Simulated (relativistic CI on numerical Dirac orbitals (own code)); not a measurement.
Radial Dirac CI calculation of Cf⁺.

Command:

```sh
python run_levels.py task.json out
```

Input:

```
atom Cf  Z=98  charge=1  electrons=97
nucleus A=251  rms_radius_fm=6.4278
hamiltonian dirac-coulomb  breit=on  qed=on  c_scale=2
orbitals kli  potential=per-configuration
slater_scale 1
correlation none
mixing on
grid step=0.0125 r_max=485.4
scf mixing=0.4 start=green max_iterations=150 tolerance=2e-08 node_fill=0.05
configurations
  [Rn] 5f10 7s
  [Rn] 5f9 7s2
  [Rn] 5f11
end
```

Output:

```
SCF 1: [Rn] 5f10 7s
 iter      energy (Ha)   residual   last orbital (Ha)
    1    -30445.216017   1.71e+00     -0.52301
    2    -30458.211753   4.96e-01     -0.39790
    3    -30458.778553   2.34e-01     -0.37425
    4    -30458.921400   7.58e-02     -0.36464
    5    -30458.922245   1.62e-02     -0.36200
    6    -30458.919324   8.95e-03     -0.36043
    7    -30458.921724   3.93e-03     -0.36087
    8    -30458.921267   1.04e-03     -0.36072
    9    -30458.921114   5.19e-05     -0.36066
   10    -30458.921104   7.08e-06     -0.36065
   11    -30458.921105   8.61e-07     -0.36065
   12    -30458.921105   8.81e-09     -0.36065
SCF 2: [Rn] 5f9 7s2
 iter      energy (Ha)   residual   last orbital (Ha)
    1    -30446.956215   1.52e+00     -0.52301
    2    -30457.823173   5.00e-01     -0.41755
    3    -30458.446815   2.28e-01     -0.40256
    4    -30458.575044   5.43e-02     -0.40436
    5    -30458.574861   1.73e-02     -0.40244
    6    -30458.572242   7.54e-03     -0.40131
    7    -30458.573939   1.84e-03     -0.40198
    8    -30458.573725   4.09e-04     -0.40186
    9    -30458.573675   6.54e-05     -0.40183
   10    -30458.573664   7.49e-07     -0.40183
   11    -30458.573664   1.11e-07     -0.40183
   12    -30458.573664   4.01e-09     -0.40183
SCF 3: [Rn] 5f11
 iter      energy (Ha)   residual   last orbital (Ha)
    1    -30442.909330   1.88e+00     -1.92644
    2    -30458.348384   4.88e-01     -1.16589
    3    -30458.861744   2.46e-01     -1.09707
    4    -30459.019891   6.91e-02     -1.09759
    5    -30459.023524   1.96e-02     -1.08765
    6    -30459.019809   7.75e-03     -1.08841
    7    -30459.021958   2.57e-03     -1.09199
    8    -30459.021457   4.82e-04     -1.09186
    9    -30459.021374   6.49e-05     -1.09184
   10    -30459.021355   4.13e-05     -1.09179
   11    -30459.021362   3.99e-06     -1.09181
   12    -30459.021361   1.69e-07     -1.09181
   13    -30459.021361   7.69e-08     -1.09181
   14    -30459.021361   4.42e-08     -1.09181
   15    -30459.021361   2.44e-10     -1.09181
orbital energies (Ha): 5d3/2 -5.0958  5d5/2 -4.9860  6s -1.7671  6p1/2 -1.1544  6p3/2 -1.0758  5f5/2 -0.6508  5f7/2 -0.6339  7s -0.3607
configuration averages (Ha): Dirac-Coulomb, Breit, QED
  5f10 7s                     -30458.921105   10.401016   16.316098
  5f9 7s2                     -30458.573664   10.402222   16.317122
  5f11                        -30459.021361   10.399984   16.315268
levels: no., configuration, term, J, E (cm-1), weight
   1 5f11                   4I*  15/2             0.0  0.99
   2 5f11                   4I*  13/2          2473.2  1.00
   3 5f11                   4I*  11/2          4304.6  0.97
   4 5f11                   4I*  9/2           5702.8  0.94
   5 5f10 7s                6I   17/2          8204.5  0.98
   6 5f10 7s                6I   15/2          9287.5  0.49
   7 5f10 7s                6I   15/2         10855.1  0.49
   8 5f10 7s                6I   13/2         11112.5  0.74
   9 5f11                   4F*  9/2          12377.7  0.76
  10 5f10 7s                6I   11/2         12539.4  0.86
  11 5f10 7s                4I   13/2         12941.6  0.74
  12 5f10 7s                6I   9/2          13660.5  0.93
  13 5f11                   2H*  11/2         13813.4  0.91
  14 5f11                   4S*  3/2          14346.3  0.93
lowest total energy -30432.425805 Ha
end: converged
```

Against the reference input this run has: speed of light × 2, nuclear radius 6.4278 fm, end of the grid at 485.4 bohr. The reference run ends at -32977.998196 Ha with Breit and QED terms. With a changed speed of light or nuclear radius the levels are not those of the real ion, and the QED model is not rescaled.

With so few configurations and no correlation, terms lie too far apart (by 10 to 50 % or more near neutrality), their order can be wrong, and levels of other configurations are missing. Terms and fine structure of an open d or f shell near neutrality can be off by tens of per cent either way. Levels that differ in their count of f electrons can be misplaced by tens of thousands of cm⁻¹.
